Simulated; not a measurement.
Initial-state core-level shifts of the protactinium ion Pa+ when its valence configuration changes from [Rn] 5f2 7s2. Method: scalar-relativistic Kohn-Sham, r2SCAN, spin-polarised, spherical densities, finite nucleus; open shells are filled with parallel spins first (spin-orbit coupling, left out, can overturn this in heavy ions); meta-GGA in the generalised Kohn-Sham scheme; Fermi nuclear charge, rms radius 5.6995 fm; computed with a radial shooting solver on a logarithmic mesh with Libxc functionals. Shifts are changes of the shell-averaged eigenvalues in eV (positive: less bound); the change of the density at the nucleus, which sets a Mossbauer isomer shift, is in e/bohr^3, on a base of 6.296e+06.

valence	3d	4p	5s	5p	density at nucleus
5f1.5 7s2 7p0.5	-3.966	-3.938	-3.887	-3.817	+75.0
5f2 6d1 7s1	+1.493	+1.484	+1.476	+1.483	-177.0
5f1 6d1 7s2	-5.144	-5.097	-5.001	-4.856	+119.4
5f3 7s1	+5.719	+5.693	+5.655	+5.562	-264.0
5f2 6d1.5 7s0.5	+2.143	+2.130	+2.120	+2.129	-269.9
5f2 7s1.5 7p0.5	-0.631	-0.631	-0.630	-0.628	-87.5
5f2 6d1 7p1	+0.189	+0.179	+0.169	+0.176	-353.4
5f3 6d1	+6.694	+6.665	+6.628	+6.544	-420.7
5f2 7s0.5 7p1.5	-1.754	-1.754	-1.753	-1.748	-257.2

Cost: 10 timed runs behind this took 0.28 to 0.32 s of wall time each (median 0.3 s), on one thread (processor not recorded).
